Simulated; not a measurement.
N+, 6 electrons, occupied as [He] 2p4 (not the ground configuration). Method: Dirac Kohn-Sham, exchange-only PBE, spin-unpolarised, spherical densities, finite nucleus; open shells fill j = l - 1/2 first; Fermi nuclear charge, rms radius 2.5582 fm; computed with a radial shooting solver on a logarithmic mesh with Libxc functionals.

X-ray form factor f0, the Fourier transform of the density (f0(0) = 6):

sin(theta)/lambda (1/angstrom),f0 (electrons)
0.05,5.845
0.1,5.425
0.15,4.848
0.2,4.231
0.25,3.656
0.3,3.167
0.4,2.461
0.5,2.036
0.6,1.774
0.8,1.462
1,1.240
1.25,1.002
1.5,0.798
2,0.495

Run time: the calculation behind this took 0.04 s on one thread (processor not recorded).
